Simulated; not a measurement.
Program: an electronic-structure code. Geometries: PBE0-D4/def2-TZVP. ΔE: electronic, gas phase. CBS: MP2 limit from def2 TZ/QZ plus the TZ coupled-cluster correction, frozen cores. DFT in def2-TZVPP. B3LYP here is the variant with VWN-RPA as its local correlation; programs differ in this. Each species was taken in one conformer, which may not be the lowest.

Reaction (formal exchange of groups at the Si–C bond): `N[SiH2]C(O)F` + `F[SiH2][SiH3]` → `N[SiH2][SiH](F)[SiH3]` + `OCF`

```tsv
level	ΔE (kJ/mol)
PBE0-D4	-18.1
B3LYP-D4	-10.2
ωB97M-V	-1.3
B2PLYP	-7.1
B3LYP	-9.3
HF/def2-TZVPP	-12.5
MP2/def2-QZVPP	-5.3
CCSD/CBS(def2)	-9.7
```

Question: What does CCSD(T)/CBS give? (An estimate is asked.)

Answer: The calculation gave: -8.9 kJ/mol. The listed levels differ from it by -9.2, -1.3, 7.6, 1.8, -0.4, -3.6, 3.6, -0.8 kJ/mol.

Largest T1 diagnostic among the species: 0.013.

In def2-TZVPP, CCSD(T) changes the Hartree–Fock value by +4.0 kJ/mol (the triples alone add +0.9 kJ/mol) and MP2 changes it by +7.4 kJ/mol.

CCSD(T)/CBS has its own doubt, a few kJ/mol and more with outer-core shells, so smaller differences from it don't rank the levels.

Wall-clock times of runs on species here (6 to 13 atoms): PBE0-D4/def2-TZVPP single point (4 runs), 0.9 to 5.5 s each; CCSD(T)/def2-TZVPP single point (4 runs), 7.5 s to 5.9 min each. They ran on 2 to 4 threads of Arm Neoverse V1 or Arm Neoverse V2 (where recorded). Some hosts were shared, and the program was a development build.
